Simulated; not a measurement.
Ta(NEt)(OSiH3)3 (C₂H₁₄NO₃Si₃Ta). The state is a singlet with charge 0. Geometry r2SCAN-D4/def2-SVP, basis def2-TZVP.

```csv
run,HOMO (eV),LUMO (eV)
A,-5.64,-1.16
B,-5.93,-1.57
C,-9.30,0.93
D,-7.03,-0.49
E,-6.02,-0.99
F,-5.78,-1.28
```

In the def2 sets Ta takes a core potential; there is no spin–orbit coupling. Single mean-field runs in def2-TZVP are fitted with def2-universal-jkfit.

**Question.** The runs used BLYP, LDA (SPW92), PBE, PBE0, r2SCAN, ωB97M-V. Estimate which is which.

**Answer.** A BLYP (0 % exact exchange); B LDA (SPW92) (0 % exact exchange); C ωB97M-V (range-separated); D PBE0 (25 % exact exchange); E r2SCAN (0 % exact exchange); F PBE (0 % exact exchange). Exact exchange lowers occupied and raises empty levels; among semilocal functionals meta-GGAs tend to open the gap a little, and such runs are hard to tell apart. The gap grows from 4.36 eV (LDA (SPW92)) to 10.22 eV (ωB97M-V).

Run times: 6 timed runs behind this (inputs of 24 atoms) took 4.2 to 8.5 s of wall time each (median 6.3 s), on one NVIDIA H100 GPU, with 2 threads of AMD EPYC 7R13. The hosts and some GPUs were shared with other jobs. The program was a development build.
